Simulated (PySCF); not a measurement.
Method: M06-2X/def2-TZVP // PBE0-D3(BJ)/def2-SVP (PySCF). All species are isolated molecules in the gas phase. One relaxed conformer stands for a flexible species; it need not be the lowest. Delta-SCF ions had no search for a lower state. Excitations are Tamm–Dancoff values on a coarser integration grid. The basis has no diffuse functions, so Rydberg states are missing or too high.

Reference species (SMILES): `[N](C)([In]([N](C)C)[NH2])C` (neutral, multiplicity 1).

```yaml
HOMO–LUMO gap: 6.73 eV
vertical ionisation energy (Delta-SCF): 7.57 eV
T1 excitation (TDA): 3.54 eV
brightest of the four lowest singlets (TDA): 4.88 eV
```

Changed species: `C[N](C)[In]([NH2])[NH2]` (1 of 3 NH2 replaced by N(CH3)2; the reference has 2 of 3 NH2 replaced by N(CH3)2).

Problem. Predict the effect on the HOMO–LUMO gap, vertical ionisation energy (Delta-SCF), T1 excitation (TDA) and brightest of the four lowest singlets (TDA).

Solution. the HOMO–LUMO gap goes up by 0.08 eV, to 6.81 eV; the vertical ionisation energy (Delta-SCF) rises by 0.18 eV, to 7.75 eV; the T1 excitation (TDA) rises by 0.21 eV, to 3.75 eV; the brightest of the four lowest singlets (TDA) rises by 0.32 eV, to 5.20 eV.
